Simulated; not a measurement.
An input meant for Sr2S2⁻ (charge -1, doublet; atoms displaced at random, 0.03 Å in each coordinate).

```yaml
crystal:
  periodic: [false, false, false]
  atoms:
    - {symbol: Sr, position_ang: [1.818885, 0.112371, 0.039329]}
    - {symbol: Sr, position_ang: [-1.795112, -0.079341, -0.021226]}
    - {symbol: S, position_ang: [-0.112274, 1.953742, 0.221629]}
    - {symbol: S, position_ang: [0.114538, -1.985454, -0.248826]}
basis:
  gaussian: {orbitals: def2-mTZVPP}
total_charge: -1
magnetization: {spin_polarized: true, initial_magnetization: 1}
hamiltonian: {xc: {name: HF}}
correlation: {active_space: {window: {electrons: 3, orbitals: 2}}}
scf: {lower_state_search: off}
```

```sh
$ dft run in.yaml --threads 4 --pin off --events-out ev --progress --plain --max-ram 3916MiB
```

Task: Predict how the program answers.

Result: The program refused the input.
```
Error: invalid value for `correlation.active_space`: it starts from restricted Hartree–Fock orbitals; set hamiltonian.xc: hf without magnetization.spin_polarized
```

Cost: the run behind this (4 atoms in its input) lasted 0.05 s of wall time on 4 threads of Arm Neoverse V1. The host was shared, and the program was a development build.
